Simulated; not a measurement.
Reactions of `O[SiH2]C[TeH]`.

Computed with an electronic-structure code on PBE0-D4/def2-TZVP structures; ΔE is electronic, products minus reactants. CCSD(T)/CBS is the MP2 limit (def2-TZVPP, def2-QZVPP) plus CCSD(T) − MP2 in def2-TZVPP, frozen cores. This one scheme is used for every species. def2 core potentials past Kr. For Br, I, Te outer-core shells are correlated without core-valence functions, which leaves a few kJ/mol of doubt a bond. Scalar relativity is left out up to krypton. One conformer a species, not always the lowest.

Problem. Order these by ΔE at CCSD(T)/CBS, lowest first. (Estimate.)
A. `O[SiH2]C[TeH]` + `N[SiH3]` → `N[SiH2][TeH]` + `C[SiH2]O`
B. `O[SiH2]C[TeH]` + HI → `[TeH]CI` + `O[SiH3]`
C. `O[SiH2]C[TeH]` + H₂O → `OC[TeH]` + `O[SiH3]`
D. `O[SiH2]C[TeH]` + HBr → `O[SiH2]CBr` + H₂Te
E. `O[SiH2]C[TeH]` + `B1N[SiH2]1` → `[TeH]B1N[SiH2]1` + `C[SiH2]O`
F. `O[SiH2]C[TeH]` + HCl → `O[SiH2]CCl` + H₂Te
G. `O[SiH2]C[TeH]` + `NBO` → `NB(O)[TeH]` + `C[SiH2]O`

Solution. A (-22.1 kcal/mol), E (-19.3 kcal/mol), G (-12.9 kcal/mol), D (+9.0 kcal/mol), F (+11.9 kcal/mol), B (+15.9 kcal/mol), C (+27.6 kcal/mol).

Largest T1 diagnostic: 0.014, for `B1N[SiH2]1`.

Wall times of runs on species here (2 to 10 atoms): PBE0-D4/def2-TZVPP single point (18 runs), 0.2 to 4.1 s each; PBE0-D4/def2-TZVP vibrational analysis (17 runs), 0.8 s to 3 min each. They ran on 2 to 4 threads of various AMD EPYC, Arm Neoverse and Intel Xeon processors (where recorded). Some hosts were shared, so the times are rough. The program was a development build.
